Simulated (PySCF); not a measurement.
# Orbital energies, ionisation energy and electron affinity

Species: C4H5F3OS.
Structure used (PBE0-D3(BJ)/def2-SVP), in Å, numbered top down from 1:
```
atom  x, y, z in Å
C1    -2.1794   -0.4621   -0.2238
C2    -1.3722    0.8174   -0.3147
S3     0.2827    0.5829   -1.0276
C4     1.1068    0.0040    0.4160
O5     0.6105   -0.1573    1.4956
C6     2.6138   -0.2614    0.1838
F7     3.1290   -0.9118    1.2092
F8     3.2624    0.8917    0.0383
F9     2.8001   -0.9800   -0.9209
H10   -1.6995   -1.1784    0.4576
H11   -2.2942   -0.9367   -1.2091
H12   -3.1841   -0.2426    0.1706
H13   -1.8483    1.5603   -0.9719
H14   -1.2286    1.2768    0.6744
```

Level: B3LYP/def2-SVPD (PySCF). Frontier orbitals with their largest atomic shares (Löwdin; up to four atoms above 4 %):

```tsv
orbital	ε (eV)	main atoms
HOMO−3	-10.29	C1 29 %, C2 22 %, H10 14 %, H13 10 %
HOMO−2	-9.78	S3 36 %, C2 19 %, C1 14 %, H12 8 %
HOMO−1	-8.26	O5 53 %, S3 21 %, C4 10 %, C6 7 %
HOMO	-7.80	?
LUMO	-1.94	C4 37 %, O5 31 %, S3 16 %, C6 5 %
LUMO+1	-0.34	S3 48 %, C2 14 %, C4 8 %, C1 6 %
LUMO+2	0.44	S3 39 %, C2 11 %, C1 8 %, C6 7 %
```

Task: What vertical ionisation energy does ΔSCF give, and how far is −ε(HOMO) from it?

Result: ΔSCF: 10.11 eV (975 kJ/mol; threshold wavelength 123 nm); ⟨S²⟩ of the doublet left behind is 0.761, against 0.75 for a pure doublet. −ε(HOMO) is 7.80 eV, 2.31 eV below it. In exact Kohn–Sham theory the two would be equal; B3LYP (global hybrid, 20 % exact exchange) falls short of its own ΔSCF value by 23 %.

Task: On which atoms does the HOMO lie?

Result: S3 (sulfur bonded to 2 C) 61 %, O5 (carbonyl oxygen) 12 %, C4 (thioester carbonyl carbon) 11 %, C2 (sp3 carbon bound to sulfur) 8 %, so more than half of it is on one atom. The HOMO−1 lies 0.46 eV lower.

Task: And the vertical electron affinity, the fundamental gap, Mulliken's electronegativity and the hardness (with the factor ½)?

Result: EA = -0.21 eV by ΔSCF (−ε(LUMO) = 1.94 eV); a negative value means that the added electron isn't bound at this geometry and level, and the number then depends on the basis. IE − EA = 10.32 eV against an orbital gap of 5.86 eV; (IE + EA)/2 = 4.95 eV; (IE − EA)/2 = 5.16 eV.

Task: Shift the occupied levels rigidly so that −ε(HOMO) equals the ΔSCF value. What binding energies result?

Result: The shift is +2.31 eV: HOMO 10.11, HOMO−1 10.57, HOMO−2 12.09, HOMO−3 12.60 eV. A rigid shift is only a rough guide to the deeper ionisations.

Task: The lowest singlet excitation (vertical TDDFT, same level) lies at 4.59 eV. How far is it below IE − EA?

Result: IE − EA = 10.32 eV, so by 5.73 eV.

Geometry: PBE0-D3(BJ)/def2-SVP, one conformer, isolated molecule.

The run behind these numbers computed excited states and ΔSCF ions as well. Time: 2.7 min. Hardware: one thread, Arm Neoverse V2 (shared host).
